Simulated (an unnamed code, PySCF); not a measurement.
This unnamed-code input computes a BLYP/def2-TZVPD energy for triplet SbH₃ in a planar, T-shaped geometry (the molecule's ground state is a pyramidal singlet):

Unnamed-code input:
```yaml
crystal:
  periodic: [false, false, false]
  atoms:
    - {symbol: Sb, position_ang: [0.00996895, -0.02853913, 0.00453624]}
    - {symbol: H, position_ang: [-1.73237680, -0.67159349, -0.02717580]}
    - {symbol: H, position_ang: [-0.54625584, 1.56382242, -0.24856653]}
    - {symbol: H, position_ang: [1.77021627, 0.56326655, 0.04439416]}
basis:
  gaussian:
    orbitals: def2-TZVPD
hamiltonian:
  xc: {name: BLYP}
magnetization: {spin_polarized: true, initial_magnetization: 2}
output: {forces: true}
```

Task: Write the same calculation for PySCF and say what it gives.

Result: 
```python
from pyscf import gto, scf, dft

mol = gto.M(
    atom='''
    Sb    0.00996895   -0.02853913    0.00453624
    H    -1.73237680   -0.67159349   -0.02717580
    H    -0.54625584    1.56382242   -0.24856653
    H     1.77021627    0.56326655    0.04439416
    ''',
    basis='def2-tzvpd',
    ecp='def2-tzvp',
    charge=0,
    spin=2,
    verbose=4,
)

mf = dft.UKS(mol, xc='blyp').density_fit(auxbasis='def2-universal-jkfit')
mf.grids.level = 3
mf.conv_tol = 1e-9
mf.max_cycle = 100
mf.max_memory = 1500
mf.kernel()
if not mf.converged:
    mf = mf.newton()
    mf.kernel(mf.make_rdm1())
for _ in range(2):
    mo, _, stable, _ = mf.stability(return_status=True)
    if stable:
        break
    mf.kernel(mf.make_rdm1(mo, mf.mo_occ))
mf.analyze()
```
It gives -241.87468 Eh, and the unnamed code -241.87464 Eh, a difference of 0.04 mEh, from the treatment of integrals and grids.
